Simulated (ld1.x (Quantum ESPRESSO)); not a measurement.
## Building the RRKJ potential for Au (LDA (PZ), scalar-relativistic).

| Item | Value |
| --- | --- |
| Element | gold (Au) |
| Generator | ld1.x (Quantum ESPRESSO) 7.5 |
| Type | norm-conserving RRKJ (Kleinman–Bylander form) |
| Functional | LDA (PZ) |
| Relativity | scalar-relativistic |
| Frozen core | [Xe] 4f14 |
| Valence charge | 11 |
| Reference configuration | 5d10 6s1 6p0 |
| Partial waves | 6s (bound): rc 2.05 bohr; 5d (bound): rc 1.85 bohr; 6p (bound, empty): rc 3.55 bohr |
| Local potential | the p channel |
| Core correction | a·sin(br)/r model core inside 1.60 bohr |
| rho0 | 0.001 |

All-electron outer shells of the reference configuration (LDA (PZ), scalar-relativistic, ld1.x):

| shell | level (eV) | outermost node (bohr) | outermost maximum (bohr) |
| --- | --- | --- | --- |
| 4f | -81.59 | – | 0.37 |
| 5p | -60.06 | 0.52 | 0.96 |
| 5d | -7.12 | 0.56 | 1.21 |
| 6s | -6.09 | 1.11 | 2.32 |
| 6p | -0.89 | 1.32 | 3.51 |

Q: Does the generator finish with these settings?

A: Yes, a potential is produced and its reference levels are reproduced.

Q: Estimate the cutoffs (Ry, on a coarse ladder) from which the occupation-weighted sum of valence levels, in a spherical-Bessel basis at the reference potential, stays within 10 and 1 mRy of its value at 400 Ry.

A: 40 Ry and 45 Ry.

Q: What does a ghost test show?

A: No extra level below or beside the all-electron valence levels (s, d, p, f tested).

Q: Which valence shell sets the plane-wave cutoff?

A: 5d: its level needs 40 Ry to come within 1 mRy, against 25 Ry for 6s.

Q: Tests: 5d10 6s0 6p0; 5d9 6s0 6p0; 5d8 6s0 6p0; 5d10 6s0 6p1; 5d9 6s1 6p1; 5d10 6s0.5 6p0; 5d9 6s1 6p0. Which has the largest error in its energy relative to the reference configuration, and how large is it?

A: 5d8 6s0 6p0, with -630 meV (all-electron minus pseudo) on +65.44 eV.

Run time: the run behind this took 2.1 s on one thread (processor not recorded).
